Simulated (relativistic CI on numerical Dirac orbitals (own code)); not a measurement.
Lv¹⁰¹⁺: q coefficients and field-shift factors

Computed by Dirac-Coulomb-Breit CI, separate exchange-only KLI orbitals for each configuration, derivatives by finite differences, unscaled Slater integrals, QED left out (own radial code, finite nucleus).

Configuration list (outside the closed core [Ne]): 3s²3p³, 3s²3p²3d, 3s3p⁴, 3s²3p3d², 3p⁵, 3s3p³3d, 3p³3d², 3s3p²3d². Levels of other configurations are missing.

With x = (α/α₀)² − 1 an excitation energy changes as ω = ω₀ + qx; K = 2q/ω₀ is the relative enhancement. Terms are leading LS components, so labels can repeat. The field-shift factor is F = δν/δ⟨r²⟩ for the transition from the lowest level.

Lowest level 3s²3p³ ²P°3/2.

| Level | ω₀ (cm⁻¹) | q (cm⁻¹) | F (GHz/fm²) |
| --- | --- | --- | --- |
| 3s²3p²3d ²D3/2 | 3395755 | 436500 | 1510 |
| 3s²3p²3d ²D5/2 | 8729494 | 5.901e+06 | 3400 |
| 3s²3p³ ⁴S°3/2 | 29421923 | 5.611e+07 | -142000 |
| 3s²3p³ ²D°5/2 | 29550517 | 5.602e+07 | -142000 |
| 3s²3p³ ²P°1/2 | 29793855 | 5.609e+07 | -142000 |
| 3s3p⁴ ⁴P5/2 | 32344802 | 5.52e+07 | -515000 |
| 3s²3p²3d ⁴F3/2 | 32624606 | 5.595e+07 | -288000 |
| 3s²3p²3d ⁴F5/2 | 32714661 | 5.634e+07 | -153000 |
| 3s²3p²3d ⁴D1/2 | 32738295 | 5.59e+07 | -305000 |
| 3s²3p²3d ⁴D1/2 | 32817625 | 5.597e+07 | -292000 |
| 3s²3p²3d ²D3/2 | 32827049 | 5.605e+07 | -245000 |
| 3s²3p²3d ²G7/2 | 32860552 | 5.633e+07 | -139000 |
| 3s²3p²3d ²D5/2 | 33407858 | 5.656e+07 | -158000 |

At this charge energies of transitions that change n are usually good to better than 1 %, and those within a shell (Δn = 0) to a few per cent.

(1) Which transition from the lowest level has the largest |K|?

Answers

(1) 3s²3p³ ⁴S°3/2 at 29421923 cm⁻¹, K = 3.81.
